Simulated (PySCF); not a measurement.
A side-by-side comparison of computed properties.

First species: C6H13GeN.
SMILES: `CC(C)(C)C#[C][GeH2][NH2]`

Second species: 5-methyl-isothiazole, C4H5NS.
SMILES: `Cc1ccns1`

Levels: B3LYP/def2-SVPD for dipole moment, HOMO energy, LUMO energy, HOMO–LUMO gap, static isotropic polarisability and electronic spatial extent ⟨r²⟩ about the centre of nuclear charge; TDDFT B3LYP/def2-SVPD for lowest singlet excitation; TDA B3LYP/def2-SVPD for lowest triplet excitation (Tamm–Dancoff); ΔSCF B3LYP/def2-SVPD for vertical ionisation energy; PBE0-D3(BJ)/def2-SVP for rotational constant A and rotational constant C. Geometries: PBE0-D3(BJ)/def2-SVP. All species are isolated and taken at one optimised geometry, non-relativistic unless stated. Electronic properties by PySCF.

Dipoles, sizes and rotational constants follow the conformer. The torsions of the flexible species, by atom-mapped SMILES:
- `[CH3:1][C:2]([CH3:3])([CH3:4])[C:5]#[C:6][GeH2:7][NH2:8]`: H–N8–Ge7–C6 -177°, H–N8–Ge7–C6 -53°

```csv
property,column X,column Y
dipole moment,1.10 D,3.02 D
HOMO energy,-7.04 eV,-7.27 eV
LUMO energy,-0.25 eV,-1.14 eV
HOMO–LUMO gap,6.79 eV,6.13 eV
lowest singlet excitation,5.72 eV,5.54 eV
lowest triplet excitation (Tamm–Dancoff),5.01 eV,3.98 eV
static isotropic polarisability,114.9 au,70.5 au
vertical ionisation energy,9.35 eV,9.53 eV
electronic spatial extent ⟨r²⟩ about the centre of nuclear charge,2355 bohr²,609 bohr²
rotational constant A,3.189 GHz,5.650 GHz
rotational constant C,0.480 GHz,2.040 GHz
```

Which column belongs to which species?

Column X is the first species and column Y the second. The first has 21 atoms and 88 electrons, the second 11 and 52.

How does each property change from the first species to the second?

dipole moment +1.92 D; HOMO energy -0.23 eV; LUMO energy -0.89 eV; HOMO–LUMO gap -0.66 eV; lowest singlet excitation -0.18 eV; lowest triplet excitation (Tamm–Dancoff) -1.03 eV; static isotropic polarisability -44.4 au; vertical ionisation energy +0.18 eV; electronic spatial extent ⟨r²⟩ about the centre of nuclear charge -1746 bohr²; rotational constant A +2.461 GHz; rotational constant C +1.560 GHz.

On the first: The dipole matches unit charges of opposite sign 0.23 Å apart (1 e·Å = 4.8032 D). The vertical singlet–triplet gap S1 − T1 is 0.71 eV (TDDFT singlet less Tamm–Dancoff triplet; S1: HOMO→LUMO, weight 0.83; T1: HOMO−2→LUMO, weight 0.35, beside HOMO−1→LUMO+2, weight 0.26). Relativistic effects, spin–orbit coupling among them, are left out although an element past zinc is present.

On the second: The ΔSCF ionisation energy exceeds −ε(HOMO) by 2.26 eV with B3LYP. S1 lies 0.59 eV below the HOMO–LUMO gap; its leading configuration is HOMO−2→LUMO, weight 0.98.

Wall times with 11 to 21 atoms in the input: PBE0-D3(BJ)/def2-SVP geometry optimisation (2 runs), 45 s to 4.3 min each; TDDFT B3LYP/def2-SVPD (2 runs), 2.6 to 12 min each. They ran on one thread of Arm Neoverse N1 (where recorded). Each time covers all that its run computed. Some hosts were shared, so the times are rough.
